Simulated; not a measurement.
`[Cl][GeH2][S][GeH3]` + propene → `C/C=[CH]/[GeH3]` + `[SH][GeH2][Cl]` at 600 K and 1 bar (formal exchange of groups at a Ge–S bond).

Program: an electronic-structure code. Geometries: PBE0-D4/def2-TZVP. ΔE: electronic, gas phase. CCSD(T)/CBS is the MP2 limit (def2-TZVPP, def2-QZVPP) plus CCSD(T) − MP2 in def2-TZVPP, frozen cores. For Ge outer-core shells are correlated without core-valence functions, which leaves a few kJ/mol of doubt a bond. Scalar relativity is left out up to krypton. Each species was taken in one conformer, which may not be the lowest.

```tsv
species	CCSD(T)/CBS energy (Eh)	H − E (kJ/mol)	S (J/(mol·K))
`[Cl][GeH2][S][GeH3]`	-5012.86081	177.7	483.3
`C=CC`	-117.74610	248.6	323.1
`C/C=[CH]/[GeH3]`	-2195.05457	305.7	425.7
`[SH][GeH2][Cl]`	-2935.52817	114.3	382.2
```

H − E and S are ideal-gas, rigid-rotor, harmonic terms from PBE0-D4/def2-TZVP, for one conformer and one mirror image of each species. 1 Eh = 2625.50 kJ/mol, R = 8.31446 J/(mol·K).

Question: By hand: ΔE, ΔH, ΔS and ΔG.

Answer: ΔE = (-2195.05457) + (-2935.52817) − (-5012.86081) − (-117.74610) = 0.02417 Eh = 63.5 kJ/mol. Δ(H − E) = 305.7 + 114.3 − 177.7 − 248.6 = -6.3, so ΔH = 57.2 kJ/mol. ΔS = 425.7 + 382.2 − 483.3 − 323.1 = 1.5 J/(mol·K). ΔG = 57.2 − 600 × (1.5)/1000 = 56.3 kJ/mol.

Question: By hand: the equilibrium constant, and the temperature at which ΔG would vanish if ΔH and ΔS stayed fixed.

Answer: log₁₀ K = −ΔG/(RT ln 10) = -4.9. ΔG = 0 at ΔH/ΔS = 38133 K, far beyond where these terms or the molecules hold.

The number of gas molecules stays the same, so ΔS is small and ΔH decides. A doubt of 5 kJ/mol in ΔE shifts log₁₀ K by 0.4 here. Other conformers and mirror images would add mixing entropy, several J/(mol·K) or more a flexible species. Modes under 60 cm⁻¹, often nearly free rotors, make the harmonic entropy too high. These are equilibria of isolated gas molecules and say nothing of rates. Largest T1 diagnostic: 0.011 (customary marks: 0.02 for closed shells, 0.045 for open ones).

Wall-clock times of runs on species here (6 to 12 atoms): PBE0-D4/def2-TZVPP single point (4 runs), 1.2 to 4.1 s each; MP2/def2-QZVPP single point (4 runs), 7.5 to 28 s each; PBE0-D4/def2-TZVP relaxation (4 runs), 17 to 31 s each; CCSD(T)/def2-TZVPP single point (4 runs), 11 s to 3.6 min each; PBE0-D4/def2-TZVP vibrational analysis (4 runs), 38 s to 2.7 min each. They ran on 2 to 4 threads of AMD EPYC 9R45 or Arm Neoverse V1 (where recorded). Some hosts were shared, so the times are rough. The program was a development build.
